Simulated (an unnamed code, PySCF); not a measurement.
Energy difference 2 R1 + 2 R2 + 3 R3 → 6 P1 + P2, each structure at its B3LYP-D3(BJ)/def2-SVP stationary point, reached from a drawn start (curvature not checked).
P1: H2 (SMILES [H][H]), charge 0, multiplicity 1.
R1: HCl (SMILES Cl), charge 0, multiplicity 1.
R2: NH3 (SMILES N), charge 0, multiplicity 1.
R3: SiH4 (SMILES [SiH4]), charge 0, multiplicity 1.
P2, Cl2H8N2Si3 (SMILES [SiH3]N[Si](Cl)(Cl)N[SiH3]) (charge 0, multiplicity 1, Z-matrix in Å and degrees):
```
N
H 1 1.0188
Si 1 1.7135 2 115.13
N 3 1.7100 1 109.04 2 -58.05
H 4 1.0168 3 118.01 1 157.29
Si 4 1.7572 5 117.37 3 -177.07
Si 1 1.7620 2 114.98 3 173.40
H 7 1.4875 1 111.40 2 123.60
H 6 1.4887 4 111.01 5 128.76
H 7 1.4889 8 108.82 1 -124.24
H 6 1.4896 9 110.01 4 118.08
H 7 1.4904 8 109.49 10 -119.42
H 6 1.4924 9 108.11 11 118.70
Cl 3 2.0734 4 107.89 5 32.53
Cl 3 2.0774 4 113.84 5 -85.77
```

P less R. No zero-point or thermal terms. One arrangement of each flexible species, with no search for the lowest.

Programs: unnamed code (Gaussian orbitals); PySCF for the D3/D4 terms. No computed number here is a measurement.

### Question
One of these levels gives -1.623 eV for the reaction energy. Which one is it?
(A) HF/cc-pV(T+d)Z
(B) HF/cc-pV(D+d)Z
(C) r2SCAN/def2-TZVPP
(D) PBE0-D3(BJ)/def2-TZVPP

### Answer
B, HF/cc-pV(D+d)Z. The others give -2.349 (HF/cc-pV(T+d)Z), -3.289 (r2SCAN/def2-TZVPP), -3.043 (PBE0-D3(BJ)/def2-TZVPP)

The unnamed code is an electronic-structure program.
